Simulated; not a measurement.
The copper ion Cu4+, configuration [Ar] 3d7. Calculated with a radial shooting solver on a logarithmic mesh with Libxc functionals: scalar-relativistic Kohn-Sham, exchange-only PBE, spin-polarised, spherical densities, finite nucleus; open shells are filled with parallel spins first; Fermi nuclear charge, rms radius 3.8823 fm.

Unscreened Slater integrals over Kohn-Sham orbitals (eV). They are taken over the spin-up orbitals. Empty in this configuration: 4s.

\begin{tabular}{lr}
integral & value \\ \hline
F0(3d,3d) & 31.208 \\
F2(3d,3d) & 14.738 \\
F4(3d,3d) & 9.2286 \\
F0(3d,3p) & 32.386 \\
F2(3d,3p) & 15.496 \\
G1(3d,3p) & 19.018 \\
G3(3d,3p) & 11.661 \\
F0(3d,3s) & 32.924 \\
G2(3d,3s) & 14.526 \\
F0(3d,4s) & 16.042 \\
G2(3d,4s) & 1.7804 \\
F0(3p,3p) & 33.915 \\
F2(3p,3p) & 16.996 \\
F0(3p,3s) & 34.476 \\
G1(3p,3s) & 22.840 \\
F0(3p,4s) & 16.243 \\
G1(3p,4s) & 1.2459 \\
F0(3s,3s) & 35.091 \\
F0(3s,4s) & 16.306 \\
G0(3s,4s) & 0.90963 \\
F0(4s,4s) & 12.836 \\
\end{tabular}

Derived for the open shells (J is the average intra-shell exchange parameter used in DFT+U). 3d: Racah B = F2/49 - 5 F4/441 = 0.1961 eV, C = 35 F4/441 = 0.7324 eV, C/B = 3.73, F4/F2 = 0.626, J = (F2 + F4)/14 = 1.712 eV.

Run time: the run behind this took 0.13 s (wall time) on one thread (processor not recorded).
